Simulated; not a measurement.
CH4O2SSi can be A, `O=C(S)O[SiH3]`, or B, `O[SiH2]OC=S`.

Isolated molecules relaxed with PBE0-D4/def2-TZVP; ΔE leaves out vibrations. CCSD(T)/CBS is the MP2 limit (def2-TZVPP, def2-QZVPP) plus CCSD(T) − MP2 in def2-TZVPP, frozen cores. Functionals use def2-TZVPP. B3LYP here is the variant with VWN-RPA as its local correlation; programs differ in this. Each species was taken in one conformer, which may not be the lowest.

A:

```xyz
9

O     1.772    0.280   -0.105
C     0.857    0.412    0.659
S     1.077    1.080    2.276
O    -0.402    0.075    0.378
Si   -0.684   -0.578   -1.167
H    -0.211    0.988    2.640
H    -0.339    0.413   -2.208
H    -2.141   -0.832   -1.140
H     0.070   -1.839   -1.332
```

B:

Z-matrix (Å, degrees):
```
Si
O 1 1.674
O 1 1.629 2 111.4
H 1 1.477 2 108.7 3 116.3
H 1 1.476 2 103.5 3 -121.5
C 2 1.329 1 125.8 3 -83.5
H 3 0.958 1 119.4 2 -67.9
S 6 1.607 2 124.5 1 173.3
H 6 1.096 2 113.9 1 -7.2
```

Q: Which isomer does CCSD(T)/CBS put lower? Give the gap. (Estimate.)

A: the program gave: B, by 78.0 kJ/mol.

Q: Give E(B) − E(A) in kJ/mol with PBE0-D4, MP2/def2-TZVPP, LDA (SPW92), PBE-D4, B3LYP, ωB97M-V, CCSD/def2-TZVPP. (Estimate.)

A: The calculation gave: PBE0-D4 -59.2, MP2/def2-TZVPP -77.9, LDA (SPW92) -55.8, PBE-D4 -54.6, B3LYP -68.7, ωB97M-V -66.4, CCSD/def2-TZVPP -72.3. None reverses the order clearly.

Q: Does the order hold for the free energy at 298.15 K (harmonic terms from PBE0-D4)? (Estimate.)

A: Computed: Yes: G(B) − G(A) = -70.1 kJ/mol, for one conformer each. Modes under 60 cm⁻¹, often nearly free rotors, make the harmonic entropy too high.

Largest T1 diagnostic: 0.016.

At CCSD(T), def2-SVP lies +45.6 kJ/mol from the extrapolated value and def2-TZVPP +5.8 kJ/mol. From BLYP to BHLYP (50 % exact exchange), in def2-TZVPP and without D4, E(B) − E(A) moves by −6.0 kJ/mol.

Wall times of runs on species here (9 atoms): PBE-D4/def2-TZVPP single point (2 runs), 1.9 s each; CCSD(T)/def2-SVP single point (2 runs), 2.8 to 3.2 s each; B97M-V/def2-TZVPP single point (2 runs), 6.5 s each; MP2/def2-QZVPP single point (2 runs), 14 to 17 s each; PBE0-D4/def2-TZVP relaxation (2 runs), 23 to 24 s each; PBE0-D4/def2-TZVP vibrational analysis (2 runs), 92 s to 1.7 min each. They ran on 4 threads of Arm Neoverse V2 (where recorded). Some hosts were shared, and the program was a development build.
